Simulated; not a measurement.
Species: Ag+. Configuration: [Kr] 4d10.

Method: scalar-relativistic Kohn-Sham, SCAN, spin-polarised, spherical densities, finite nucleus; meta-GGA in the generalised Kohn-Sham scheme; Fermi nuclear charge, rms radius 4.5454 fm; computed with a radial shooting solver on a logarithmic mesh with Libxc functionals.

Energy parts (eV):
part                       energy
total                 -144676.390
kinetic                150303.759
electron-nucleus      -349330.166
Hartree                 58427.971
exchange-correlation    -4077.954

Orbitals (lengths in bohr, moments of r in powers of bohr):
\begin{tabular}{lrrrrr}
orbital & occ. & eigenvalue (eV) & <r^2> & <1/r> & <r> \\ \hline
1s & 2 & -25387.31 & 0.001309 & 49.43 & 0.03111 \\
2s & 2 & -3759.914 & 0.02144 & 11.25 & 0.1348 \\
2p & 6 & -3369.831 & 0.01691 & 10.85 & 0.1177 \\
3s & 2 & -702.0479 & 0.1546 & 3.957 & 0.3676 \\
3p & 6 & -572.7314 & 0.1564 & 3.763 & 0.3670 \\
3d & 10 & -369.7508 & 0.1425 & 3.530 & 0.3458 \\
4s & 2 & -106.0954 & 0.9497 & 1.500 & 0.9157 \\
4p & 6 & -68.6608 & 1.154 & 1.349 & 1.003 \\
4d & 10 & -15.7950 & 2.326 & 0.9833 & 1.379 \\
\end{tabular}

The highest occupied level is 4d at -15.795 eV. For comparison, the ionisation energy in NIST's Atomic Spectra Database is 21.484 eV (measured). In exact Kohn-Sham theory the highest level is minus the ionisation energy, but local and semilocal functionals leave it too shallow, through self-interaction and a potential that decays too fast; potentials with the right tail come closer.

Empty levels of this run are not shown, since the potential may be unsettled where no density lies.

Run time: the run behind this needed 0.19 s of wall time on one thread (processor not recorded).
